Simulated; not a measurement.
C₁₇H₄₀Si₁₇, a nanocrystal cut from wurtzite SiC (hydrogen-capped). Charge 0, multiplicity 3. Geometry PBE-D4/def2-SVP, that of the neutral singlet; atoms count from 1.

Cartesian coordinates in Å:
```
C -2.918 -1.200 3.065
Si -1.535 -2.480 3.189
Si 0.610 -0.316 3.739
C 0.106 -1.746 2.576
Si 1.443 -3.093 2.651
C 3.081 -2.435 1.982
Si -3.076 -0.449 1.335
C -3.593 -1.806 0.104
Si -0.903 1.726 1.941
C 0.761 1.287 2.746
C -1.411 0.303 0.778
Si -0.075 -1.063 0.797
Si -2.260 -2.071 -1.212
C -0.579 -2.453 -0.414
Si 2.090 1.110 1.400
C 1.592 -0.315 0.236
Si 2.923 -1.683 0.252
Si 0.745 -2.688 -1.755
C 2.436 -3.046 -0.985
Si -2.442 3.749 0.139
C -0.770 3.335 0.944
C -2.920 2.318 -1.021
Si -1.591 0.967 -1.007
C -2.063 -0.458 -2.191
Si 0.577 3.139 -0.379
C 2.256 2.712 0.398
C 0.074 1.725 -1.556
Si 1.401 0.351 -1.547
Si -0.774 -0.631 -3.568
C 0.864 -1.060 -2.720
Si 3.583 2.510 -0.950
C 3.057 1.089 -2.100
Si -0.104 2.410 -3.321
C -0.606 1.009 -4.506
H -3.886 -1.674 3.337
H -2.731 -0.393 3.805
H -1.366 -2.964 4.608
H -1.897 -3.684 2.352
H -0.413 -0.150 4.837
H 1.923 -0.631 4.416
H 1.589 -3.572 4.075
H 1.012 -4.283 1.826
H 3.478 -1.670 2.684
H 3.824 -3.260 1.944
H -4.115 0.646 1.367
H -3.788 -2.755 0.647
H -4.540 -1.524 -0.406
H -1.942 1.904 3.026
H 1.054 2.107 3.439
H -2.650 -3.200 -2.137
H -0.673 -3.407 0.152
H 3.416 0.802 2.059
H 4.248 -1.074 -0.142
H 0.338 -3.814 -2.677
H 2.423 -4.033 -0.475
H 3.188 -3.113 -1.801
H -3.487 3.932 1.211
H -2.328 5.040 -0.631
H -0.482 4.159 1.634
H -3.890 1.881 -0.705
H -3.050 2.695 -2.057
H -3.047 -0.212 -2.651
H 0.702 4.429 -1.159
H 2.556 3.534 1.085
H -1.173 -1.731 -4.523
H 1.651 -1.178 -3.499
H 4.913 2.207 -0.307
H 3.719 3.797 -1.724
H 3.831 0.293 -2.098
H 2.966 1.457 -3.143
H -1.134 3.512 -3.336
H 1.199 3.032 -3.757
H -1.570 1.252 -5.001
H 0.150 0.898 -5.312
```

Single mean-field runs in def2-SVP are fitted with def2-universal-jkfit. At PBE0-D4/def2-SVP a singlet of charge 0 lies 5.93 eV below the triplet at the same geometry.

(1) Estimate the Mulliken populations of the heavy atoms from the PBE0/def2-SVP orbitals of the program.

(2) Where does the spin sit?

(3) And the Mayer bond orders between heavy atoms (over 0.3, the first 40 of 48)?

Results:

(1) 
```tsv
atom	charge (e)	spin (α − β)
C1	-0.46	0.00
Si2	0.45	0.02
Si3	0.51	0.01
C4	-0.90	0.02
Si5	0.45	0.02
C6	-0.46	0.00
Si7	0.50	0.06
C8	-0.44	0.02
Si9	0.59	0.00
C10	-0.64	0.04
C11	-0.80	0.09
Si12	0.59	0.34
Si13	0.55	0.00
C14	-0.56	0.02
Si15	0.59	0.00
C16	-0.80	0.09
Si17	0.50	0.06
Si18	0.55	0.00
C19	-0.44	0.02
Si20	0.47	0.00
C21	-0.66	0.02
C22	-0.38	0.08
Si23	0.52	0.27
C24	-0.58	-0.01
Si25	0.60	0.02
C26	-0.66	0.02
C27	-0.84	0.07
Si28	0.52	0.27
Si29	0.55	0.00
C30	-0.58	-0.01
Si31	0.47	0.00
C32	-0.38	0.08
Si33	0.44	0.03
C34	-0.47	0.00
```
Mulliken values depend strongly on the basis.

(2) Summed by element: C 0.55, Si 1.12, H 0.33, of 2 unpaired in all. Largest on single atoms: Si12 0.34, Si28 0.27, Si23 0.27.

(3) C1–Si2 0.97 (1.89 Å); C1–Si7 0.99 (1.89 Å); Si2–C4 0.88 (1.90 Å); Si3–C4 0.89 (1.91 Å); Si3–C10 0.92 (1.89 Å); C4–Si5 0.88 (1.90 Å); C4–Si12 0.80 (1.91 Å); Si5–C6 0.97 (1.89 Å); C6–Si17 0.99 (1.89 Å); Si7–C8 0.97 (1.90 Å); Si7–C11 0.85 (1.91 Å); C8–Si13 0.95 (1.89 Å); Si9–C10 0.91 (1.90 Å); Si9–C11 0.93 (1.91 Å); Si9–C21 0.93 (1.90 Å); C10–Si15 0.91 (1.90 Å); C11–Si12 0.80 (1.91 Å); C11–Si23 0.85 (1.91 Å); Si12–C14 1.03 (1.91 Å); Si12–C16 0.80 (1.91 Å); Si13–C14 0.91 (1.90 Å); Si13–C24 0.94 (1.90 Å); C14–Si18 0.91 (1.90 Å); Si15–C16 0.93 (1.91 Å); Si15–C26 0.93 (1.90 Å); C16–Si17 0.85 (1.91 Å); C16–Si28 0.85 (1.91 Å); Si17–C19 0.97 (1.90 Å); Si18–C19 0.95 (1.89 Å); Si18–C30 0.94 (1.90 Å); Si20–C21 0.91 (1.90 Å); Si20–C22 0.95 (1.90 Å); C21–Si25 0.91 (1.90 Å); C22–Si23 0.94 (1.89 Å); Si23–C24 0.98 (1.91 Å); Si23–C27 0.80 (1.91 Å); C24–Si29 0.92 (1.89 Å); Si25–C26 0.91 (1.90 Å); Si25–C27 0.93 (1.91 Å); C26–Si31 0.91 (1.90 Å).
